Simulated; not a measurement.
The numbers below are computed, except where a source is named.
All-electron atom: Pm+ in [Xe] 4f5 6s1. Code: a radial shooting solver on a logarithmic mesh with Libxc functionals. Model: scalar-relativistic Kohn-Sham, PBE, spin-polarised, spherical densities, point nucleus; open shells are filled with parallel spins first (spin-orbit coupling, left out, can overturn this in heavy ions).

Local quantities along the radius. ELF = 1/(1 + alpha^2) is the electron localisation function; alpha = (tau - tau_W)/tau_unif compares the Pauli kinetic energy density with that of the uniform gas (summed over spins); r v_xc is r times the local exchange-correlation potential of spin up (hartree bohr). tau is taken from the large components.

r (bohr)	ELF	alpha	r v_xc
0.002062	0.999	0.02672	-0.1598
0.002794	0.999	0.03002	-0.1922
0.003787	0.999	0.03568	-0.2331
0.005132	0.998	0.04552	-0.2825
0.007011	0.996	0.06424	-0.3406
0.009502	0.990	0.1010	-0.4007
0.01288	0.968	0.1830	-0.4573
0.01745	0.872	0.3837	-0.5017
0.02365	0.580	0.8510	-0.5292
0.03231	0.332	1.420	-0.5519
0.04379	0.434	1.142	-0.6478
0.05935	0.694	0.6644	-0.8058
0.08044	0.719	0.6245	-0.8969
0.1099	0.425	1.164	-0.8905
0.1489	0.397	1.234	-0.9684
0.2018	0.711	0.6377	-1.190
0.2735	0.654	0.7267	-1.177
0.3707	0.213	1.921	-0.9845
0.5065	0.620	0.7823	-1.283
0.6864	0.702	0.6517	-1.374
0.9303	0.366	1.315	-1.190
1.261	0.422	1.169	-1.144
1.722	0.653	0.7293	-1.103
2.334	0.373	1.296	-0.8803
3.164	0.162	2.276	-0.7001
4.288	0.604	0.8097	-0.6330
5.811	0.901	0.3313	-0.4750
7.939	0.854	0.4138	-0.3673
10.76	0.235	1.805	-0.1366

On this mesh the ELF has minima near r = 0.032, 0.13, 0.37, 1.1, 3.2 bohr, which separate the shells, and maxima near 0.069 (0.74), 0.23 (0.75), 0.59 (0.74), 1.7 (0.65), 6.8 (0.91).

Timing: the run behind this took 0.33 s (wall time) on one thread (processor not recorded).
